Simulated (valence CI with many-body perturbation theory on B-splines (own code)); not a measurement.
**Rg⁹⁶⁺: electric-dipole lines**

Calculated by valence CI with perturbative core correlation (CI+MBPT): five valence electrons over a frozen Dirac-Fock core [Ne], radial functions for each j: 9 s, 9 p, 8 d, 6 f, 3 g, 1 h, with the one-electron correlation potential Σ1, the two-electron term Σ2, the three-electron term Σ3, Breit, model QED; selected CI, second order for the rest (own B-spline code, finite nucleus).

The last digits are not significant, and no measured levels were compared; by estimate large intervals hold to a few tenths of a per cent, small ones and those within an open d or f shell to about a per cent. Among the levels kept, up to 620 cm⁻¹ of a level comes from second order outside the variational space, and about a tenth of that is noise between levels of different J, which matters for small intervals. The start configuration was taken from a lighter ion of the sequence.

Lines 1 to 50 of 223 in falling wavelength, among levels below 316.52 Ry, chosen from the strongest by gf and those to the six lowest levels. Wavelengths and rates use the calculated energies. Electric multipoles are in the length gauge, E1 and E2 with the static RPA response of the core. Weak lines are less certain than strong ones. Lines between different terms over intervals too small for the method are left out, as are lines whose strength nearly cancels. The highest levels of a list are the least certain.

Levels are named by their leading jj configuration (3d3/2^4 stands for four electrons in 3d with j = 3/2), which in mixed levels can hold well under half, so a name can repeat and another be missing. Letters in brackets count levels of one name in rising energy.

| λ vac (Å) | Upper | Lower | A (s⁻¹) | S (a.u.) |
| --- | --- | --- | --- | --- |
| 54.34 | (3s 3p1/2^2 3p3/2 3d3/2) J=5/2 [a] | (3s^2 3p1/2 3p3/2 3d3/2) J=3/2 [c] | 3.68e+09 | 1.75e-03 |
| 49.63 | (3s 3p1/2^2 3d3/2^2) J=5/2 | (3s^2 3p1/2 3d3/2^2) J=3/2 | 1.39e+10 | 5.02e-03 |
| 45.65 | (3s 3p1/2^2 3p3/2 3d3/2) J=3/2 [b] | (3s^2 3p1/2 3p3/2 3d3/2) J=3/2 [c] | 8.01e+09 | 1.50e-03 |
| 43.96 | (3s 3p1/2^2 3p3/2 3d3/2) J=7/2 | (3s^2 3p1/2 3p3/2 3d3/2) J=5/2 [b] | 2.32e+10 | 7.77e-03 |
| 41.34 | (3s 3p1/2^2 3d3/2^2) J=1/2 | (3s^2 3p1/2 3d3/2^2) J=1/2 | 5.17e+10 | 3.61e-03 |
| 41.09 | (3s 3p1/2^2 3p3/2 3d3/2) J=1/2 [b] | (3s^2 3p1/2 3p3/2 3d3/2) J=1/2 [c] | 2.09e+10 | 1.43e-03 |
| 39.08 | (3s 3p1/2^2 3p3/2 3d5/2) J=9/2 | (3s^2 3p1/2 3p3/2 3d5/2) J=9/2 | 3.21e+10 | 9.46e-03 |
| 38.94 | (3s 3p1/2^2 3p3/2 3d5/2) J=7/2 [a] | (3s^2 3p1/2 3p3/2 3d5/2) J=7/2 [b] | 2.10e+10 | 4.89e-03 |
| 38.75 | (3s 3p1/2^2 3p3/2 3d3/2) J=5/2 [b] | (3s^2 3p1/2 3p3/2 3d3/2) J=3/2 [c] | 1.00e+10 | 1.73e-03 |
| 38.61 | (3s 3p1/2^2 3p3/2^2) J=5/2 | (3s^2 3p1/2 3p3/2^2) J=5/2 | 2.67e+10 | 4.55e-03 |
| 38.04 | (3s 3p1/2^2 3p3/2 3d5/2) J=7/2 [a] | (3s^2 3p1/2 3p3/2 3d5/2) J=5/2 [b] | 3.37e+10 | 7.32e-03 |
| 38.01 | (3s^2 3p1/2 3p3/2 3d3/2) J=3/2 [a] | (3s^2 3p1/2 3p3/2^2) J=1/2 | 5.88e+08 | 6.38e-05 |
| 37.63 | (3s 3p1/2^2 3d3/2^2) J=5/2 | (3s 3p1/2^2 3p3/2 3d3/2) J=5/2 [b] | 3.03e+10 | 4.78e-03 |
| 37.29 | (3s 3p1/2^2 3p3/2 3d3/2) J=3/2 [a] | (3s^2 3p1/2 3p3/2 3d3/2) J=1/2 [b] | 1.54e+10 | 1.58e-03 |
| 36.94 | (3s 3p1/2^2 3p3/2 3d5/2) J=9/2 | (3s^2 3p1/2 3p3/2 3d5/2) J=7/2 [a] | 6.82e+10 | 1.70e-02 |
| 36.80 | (3s 3p1/2^2 3p3/2 3d3/2) J=1/2 [a] | (3s^2 3p1/2 3p3/2 3d3/2) J=3/2 [b] | 4.01e+10 | 1.97e-03 |
| 36.78 | (3s 3p1/2^2 3p3/2^2) J=5/2 | (3s^2 3p1/2 3p3/2^2) J=3/2 | 5.06e+10 | 7.45e-03 |
| 36.70 | (3s 3p1/2^2 3p3/2 3d5/2) J=7/2 [b] | (3s^2 3p1/2 3p3/2 3d5/2) J=7/2 [b] | 6.70e+09 | 1.31e-03 |
| 36.69 | (3s 3p1/2^2 3p3/2 3d5/2) J=5/2 | (3s^2 3p1/2 3p3/2 3d5/2) J=5/2 [a] | 4.64e+10 | 6.79e-03 |
| 36.49 | (3s^2 3p1/2 3p3/2 3d3/2) J=1/2 [a] | (3s^2 3p1/2 3p3/2^2) J=1/2 | 3.94e+10 | 1.89e-03 |
| 36.37 | (3s 3p1/2^2 3p3/2 3d3/2) J=5/2 [a] | (3s^2 3p1/2 3p3/2 3d3/2) J=5/2 [a] | 4.62e+10 | 6.58e-03 |
| 36.19 | (3s 3p1/2^2 3p3/2 3d3/2) J=7/2 | (3s^2 3p1/2 3p3/2 3d3/2) J=7/2 | 4.81e+10 | 9.00e-03 |
| 36.11 | (3s 3p1/2^2 3p3/2 3d3/2) J=3/2 [a] | (3s^2 3p1/2 3p3/2 3d3/2) J=5/2 [a] | 3.73e+10 | 3.47e-03 |
| 36.07 | (3s 3p1/2^2 3p3/2 3d5/2) J=5/2 | (3s^2 3p1/2 3p3/2 3d5/2) J=3/2 [a] | 6.52e+10 | 9.06e-03 |
| 35.89 | (3s 3p1/2^2 3p3/2 3d5/2) J=7/2 [b] | (3s^2 3p1/2 3p3/2 3d5/2) J=5/2 [b] | 2.10e+10 | 3.83e-03 |
| 35.78 | (3s 3p1/2^2 3p3/2 3d5/2) J=3/2 [b] | (3s^2 3p1/2 3p3/2 3d5/2) J=1/2 | 5.54e+10 | 5.01e-03 |
| 35.71 | (3s 3p1/2^2 3p3/2 3d5/2) J=1/2 | (3s^2 3p1/2 3p3/2 3d5/2) J=3/2 [b] | 6.65e+10 | 2.99e-03 |
| 35.65 | (3s 3p1/2^2 3p3/2 3d3/2) J=1/2 [a] | (3s^2 3p1/2 3p3/2 3d3/2) J=1/2 [a] | 6.18e+10 | 2.76e-03 |
| 35.55 | (3s^2 3p1/2 3p3/2 3d3/2) J=1/2 [b] | (3s^2 3p1/2 3p3/2^2) J=1/2 | 7.25e+10 | 3.21e-03 |
| 35.47 | (3s 3p1/2^2 3p3/2 3d5/2) J=3/2 [b] | (3s^2 3p1/2 3p3/2 3d5/2) J=3/2 [b] | 7.23e+10 | 6.37e-03 |
| 35.37 | (3s^2 3p1/2 3p3/2 3d3/2) J=3/2 [b] | (3s^2 3p1/2 3p3/2^2) J=1/2 | 8.78e+09 | 7.67e-04 |
| 35.16 | (3s 3p1/2^2 3p3/2 3d3/2) J=5/2 [a] | (3s^2 3p1/2 3p3/2 3d3/2) J=3/2 [a] | 4.30e+10 | 5.53e-03 |
| 35.14 | (3s^2 3p1/2 3d3/2 3d5/2) J=5/2 [a] | (3s^2 3p1/2 3p3/2 3d5/2) J=7/2 [b] | 1.78e+10 | 2.28e-03 |
| 35.04 | (3s^2 3p1/2 3p3/2 3d3/2) J=3/2 [a] | (3s^2 3p1/2 3p3/2^2) J=5/2 | 3.86e+10 | 3.28e-03 |
| 34.97 | (3s 3p1/2^2 3p3/2 3d3/2) J=5/2 [b] | (3s^2 3p1/2 3p3/2 3d3/2) J=5/2 [b] | 4.06e+10 | 5.14e-03 |
| 34.93 | (3s^2 3p1/2 3d3/2 3d5/2) J=7/2 [a] | (3s^2 3p1/2 3p3/2 3d5/2) J=7/2 [b] | 2.11e+10 | 3.55e-03 |
| 34.92 | (3s 3p1/2^2 3p3/2 3d3/2) J=3/2 [a] | (3s^2 3p1/2 3p3/2 3d3/2) J=3/2 [a] | 3.37e+10 | 2.83e-03 |
| 34.63 | (3s 3p1/2^2 3p3/2 3d5/2) J=3/2 [a] | (3s^2 3p1/2 3p3/2 3d5/2) J=5/2 [a] | 8.59e+10 | 7.04e-03 |
| 34.59 | (3s 3p1/2^2 3d3/2^2) J=3/2 | (3s^2 3p1/2 3d3/2^2) J=5/2 | 1.22e+11 | 9.94e-03 |
| 34.42 | (3s 3p1/2^2 3p3/2 3d3/2) J=7/2 | (3s^2 3p1/2 3p3/2 3d3/2) J=5/2 [a] | 1.50e+10 | 2.42e-03 |
| 34.40 | (3s^2 3p1/2 3d3/2 3d5/2) J=5/2 [a] | (3s^2 3p1/2 3p3/2 3d5/2) J=5/2 [b] | 3.01e+10 | 3.63e-03 |
| 34.38 | (3s 3p1/2^2 3p3/2 3d5/2) J=7/2 [a] | (3s^2 3p1/2 3p3/2 3d5/2) J=9/2 | 2.19e+10 | 3.52e-03 |
| 34.20 | (3s^2 3p1/2 3d3/2 3d5/2) J=7/2 [a] | (3s^2 3p1/2 3p3/2 3d5/2) J=5/2 [b] | 1.41e+10 | 2.23e-03 |
| 34.16 | (3s^2 3p1/2 3d3/2 3d5/2) J=1/2 | (3s^2 3p1/2 3p3/2 3d5/2) J=3/2 [b] | 3.87e+10 | 1.52e-03 |
| 34.07 | (3s 3p1/2^2 3p3/2 3d5/2) J=3/2 [a] | (3s^2 3p1/2 3p3/2 3d5/2) J=3/2 [a] | 2.40e+10 | 1.87e-03 |
| 33.91 | (3s^2 3p1/2 3p3/2 3d3/2) J=5/2 [a] | (3s^2 3p1/2 3p3/2^2) J=5/2 | 2.73e+10 | 3.15e-03 |
| 33.68 | (3s^2 3p1/2 3d3/2^2) J=5/2 | (3s^2 3p1/2 3p3/2 3d3/2) J=7/2 | 9.22e+10 | 1.04e-02 |
| 33.63 | (3s^2 3p1/2 3d3/2 3d5/2) J=5/2 [b] | (3s^2 3p1/2 3p3/2 3d5/2) J=7/2 [b] | 9.68e+10 | 1.09e-02 |
| 33.53 | (3s^2 3p1/2 3p3/2 3d3/2) J=3/2 [a] | (3s^2 3p1/2 3p3/2^2) J=3/2 | 4.53e+10 | 3.37e-03 |
| 33.36 | (3s 3p1/2^2 3p3/2 3d3/2) J=3/2 [b] | (3s^2 3p1/2 3p3/2 3d3/2) J=3/2 [b] | 5.45e+10 | 3.99e-03 |

The calculation behind this took 3.8 min of wall time on one thread of Intel Xeon Platinum 8259CL (Skylake/Cascade Lake). The host was shared, so the time is rough.
